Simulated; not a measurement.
`[F][Zn][GaH2]` + `OB(O)O` → `OB(O)[O][Zn][F]` + `[GaH3]`  (cleavage of the Zn–Ga bond)

Isolated molecules relaxed with PBE0-D4/def2-TZVP; ΔE leaves out vibrations. CCSD(T)/CBS is the MP2 limit (def2-TZVPP, def2-QZVPP) plus CCSD(T) − MP2 in def2-TZVPP, frozen cores. This one scheme is used for every species. DFT in def2-TZVPP. For Ga outer-core shells are correlated without core-valence functions, which leaves a few kJ/mol of doubt a bond. Scalar relativity is left out up to krypton. Each species was taken in one conformer, which may not be the lowest.

`[F][Zn][GaH2]`:

```xyz
5

F    -1.313   -2.450    1.553
Zn   -0.584   -1.089    0.690
Ga    0.410    0.764   -0.485
H     1.513    1.656    0.194
H    -0.026    1.120   -1.953
```

`OB(O)O`:

Z-matrix (Å, degrees):
```
B
O 1 1.366
O 1 1.366 2 120.0
O 1 1.366 2 120.0 3 180.0
H 2 0.960 1 112.2 3 -0.0
H 3 0.960 1 112.2 2 180.0
H 4 0.960 1 112.2 2 0.0
```

`OB(O)[O][Zn][F]`:

Cartesian coordinates in Å:
```
O -1.346 -0.347 1.480
B -0.496 -0.165 0.425
O 0.690 0.571 0.499
O -0.775 -0.706 -0.775
Zn 0.479 -0.332 -1.986
F 1.608 -0.061 -3.282
H -1.082 0.067 2.302
H 0.921 0.972 1.337
```

`[GaH3]`:

Z-matrix (Å, degrees):
```
Ga
H 1 1.568
H 1 1.568 2 120.0
H 1 1.568 2 120.0 3 -179.9
```

```json
{"species": "`[F][Zn][GaH2]`", "r2SCAN energy (Eh)": "-3805.29885"}
{"species": "`OB(O)O`", "r2SCAN energy (Eh)": "-252.48494"}
{"species": "`OB(O)[O][Zn][F]`", "r2SCAN energy (Eh)": "-2131.16235"}
{"species": "`[GaH3]`", "r2SCAN energy (Eh)": "-1926.60542"}
```

Work out ΔE.

ΔE = (-2131.16235) + (-1926.60542) − (-3805.29885) − (-252.48494) = 0.01602 Eh = +42.1 kJ/mol. CCSD(T)/CBS gives +36.9 kJ/mol.

Largest T1 diagnostic among the species: 0.016.

From PBE to PBE0 (25 % exact exchange), in def2-TZVPP and without D4, ΔE moves by −4.1 kJ/mol. The D4 term adds −3.5 kJ/mol with B3LYP and −1.9 kJ/mol with PBE0; it sums over pairs of atoms, weighted by their polarisabilities, and B3LYP, whose exchange is more repulsive, gets the larger term.

B3LYP here is the variant with VWN-RPA as its local correlation; programs differ in this.

Wall times of runs on species here (4 to 8 atoms): PBE0-D4/def2-TZVPP single point (4 runs), 0.75 to 4 s each on 2 to 4 threads; CCSD(T)/def2-TZVPP single point (2 runs), 2.8 to 3.5 s each on 2 threads, plus one NVIDIA H100 GPU for one of the runs; PBE0-D4/def2-TZVP relaxation (4 runs), 2.3 to 66 s each on 2 to 4 threads; CCSD(T)/def2-QZVPP single point (2 runs), 11 to 29 s each on 2 threads, plus one NVIDIA H100 GPU for one of the runs; PBE0-D4/def2-TZVP vibrational analysis (3 runs), 14 s to 2.6 min each on 2 to 4 threads. They ran on AMD EPYC 7R13 or Arm Neoverse V2 (where recorded). Some hosts and some GPUs were shared with other jobs. The program was a development build.
